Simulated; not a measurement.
The numbers below are computed, except where a source is named.
Exchange energies: the exact (Fock) value of the Kohn-Sham orbitals and density-functional approximations, in hartree. Species: Sr2+ [Kr]; B3+ [He]; P3+ [Ne] 3s2; Kr [Kr]; Ne [Ne]. Code: a radial shooting solver on a logarithmic mesh with Libxc functionals. Model: non-relativistic Kohn-Sham, exchange-only B88, spin-polarised, spherical densities, point nucleus. Every spin shell is full or empty, so the densities are truly spherical. Functionals are evaluated on that one density, not self-consistently.

| functional | Sr2+ | B3+ | P3+ | Kr | Ne |
|---|---|---|---|---|---|
| exact | -101.622 | -2.89174 | -21.6189 | -93.7211 | -12.0287 |
| LDA | -96.086 | -2.4853 | -19.836 | -88.559 | -10.984 |
| PBE | -101.18 | -2.8426 | -21.516 | -93.351 | -12.016 |
| revPBE | -101.36 | -2.8849 | -21.615 | -93.522 | -12.085 |
| RPBE | -101.43 | -2.8917 | -21.649 | -93.586 | -12.107 |
| PW91 | -101.62 | -2.8513 | -21.605 | -93.758 | -12.065 |
| PW86 | -101.59 | -2.8947 | -21.759 | -93.771 | -12.171 |
| WC | -100.64 | -2.7846 | -21.271 | -92.834 | -11.859 |
| EV93 | -101.53 | -3.0131 | -21.950 | -93.709 | -12.327 |
| TPSS | -101.47 | -2.8971 | -21.683 | -93.638 | -12.126 |
| SCAN | -101.87 | -2.8975 | -21.675 | -93.974 | -12.102 |
| r2SCAN | -101.59 | -2.8975 | -21.621 | -93.721 | -12.082 |
| Tao-Mo | -100.90 | -2.8995 | -21.612 | -93.114 | -12.099 |
| TASK | -99.203 | -2.8975 | -20.955 | -91.465 | -11.733 |

Run times: 5 timed runs behind this needed 0.11 to 0.26 s of wall time each (median 0.17 s), on one thread (processor not recorded).
